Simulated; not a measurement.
The gradient vanishes at this geometry of SiH3Cl (point group C3v).

```xyz
5

Si    -0.1277    -0.0036    -0.0039
Cl     1.9227     0.0547     0.0589
H     -0.5399    -0.9950    -1.0183
H     -0.6263     1.3388    -0.3661
H     -0.6289    -0.3948     1.3293
```
Charge 0, spin multiplicity 1.

Problem. Is this stationary point a minimum or a saddle point for r2SCANh/def2-TZVP, unrestricted as run? Give the evidence from the Hessian.

Solution. Minimum. Vibrational wavenumbers (cm⁻¹): 553, 666, 666, 955, 958, 959 (the lowest ones). No other multiplicity that converged ends lower. At this point <S²> = 0.00.
